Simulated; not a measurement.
All-electron atom: Be in [He] 2s2.

Calculated with a radial shooting solver on a logarithmic mesh with Libxc functionals: Dirac Kohn-Sham, SOGGA, spin-unpolarised, spherical densities, point nucleus.

Energy parts (Ry):
part                     energy
total                 -29.02459
kinetic                28.89292
electron-nucleus      -67.01453
Hartree                14.27412
exchange-correlation   -5.17709

Orbitals (lengths in bohr, moments of r in powers of bohr; r(90%) holds 90 % of the orbital's charge):
1s1/2: occ. 2; eigenvalue (Ry) -7.73750; <1/r> 3.649; r(90%) 0.761
2s1/2: occ. 2; eigenvalue (Ry) -0.40218; <1/r> 0.5391; r(90%) 4.15

The highest occupied level is 2s1/2 at -5.472 eV. For comparison, the ionisation energy in NIST's Atomic Spectra Database is 9.323 eV (measured). In exact Kohn-Sham theory the highest level is minus the ionisation energy, but local and semilocal functionals leave it too shallow, through self-interaction and a potential that decays too fast; potentials with the right tail come closer.

Run on one thread of a shared host, so times are rough (Arm Neoverse V2): 0.03 s of CPU time, 0.03 s wall, 13 iterations on 2496 mesh points.
